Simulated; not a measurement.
`C=C[Si](N)(F)Cl`. The species carries charge 0 and has multiplicity 1.

```xyz
11

C    -0.480   -1.508    0.943
C    -1.058   -0.405    0.474
Si   -0.084    0.962   -0.278
N     1.476    0.455   -0.705
F     0.120    2.184    0.721
Cl   -1.197    1.724   -1.832
H    -1.055   -2.319    1.380
H     0.598   -1.639    0.911
H    -2.141   -0.314    0.525
H     2.216    1.137   -0.754
H     1.606   -0.277   -1.384
```

(1) What are the harmonic wavenumbers in cm⁻¹ at PBE0-D4/def2-TZVP (finite differences of forces, unscaled)? (Best estimate.)

(2) Is this a minimum?

(3) Give the ideal-gas thermochemistry at 298.15 K and 1 bar (rigid rotor, harmonic oscillator; point group C1, symmetry number 1).

(4) And at 400, 500, 600, 800 and 1000 K?

(5) Rotational constants (cm⁻¹)?

Answers

(1) The calculation gave: 73, 149, 161, 211, 237, 293, 319, 375, 430, 529, 576, 704, 806, 910, 944, 1022, 1024, 1049, 1294, 1439, 1578, 1671, 3137, 3161, 3224, 3606, 3700.

(2) Yes, all 27 modes are real.

(3) Zero-point energy 195.1 kJ/mol; H(298) − E = 219.0 kJ/mol; entropy 370.5 J/(mol·K), of which translation 169.1, rotation 117.8, vibration 83.6; G(298) − E = 108.6 kJ/mol. Modes under 100 cm⁻¹ are hindered rotations or soft bends, so the harmonic entropy is rough.

(4) 
| T (K) | H − E (kJ/mol) | S (J/mol/K) | G − E (kJ/mol) |
| --- | --- | --- | --- |
| 400 | 232.8 | 410.0 | 68.8 |
| 500 | 248.0 | 444.0 | 26.0 |
| 600 | 264.7 | 474.4 | -19.9 |
| 800 | 301.2 | 526.7 | -120.2 |
| 1000 | 340.7 | 570.8 | -230.0 |

(5) 0.09906, 0.05667, 0.04965.

Wall-clock times of runs on this molecule (11 atoms): PBE0-D4/def2-TZVP relaxation, 47 s; PBE0-D4/def2-TZVP vibrational analysis, 3.2 min. They ran on 4 threads of Arm Neoverse V2. The hosts were shared, and the program was a development build.
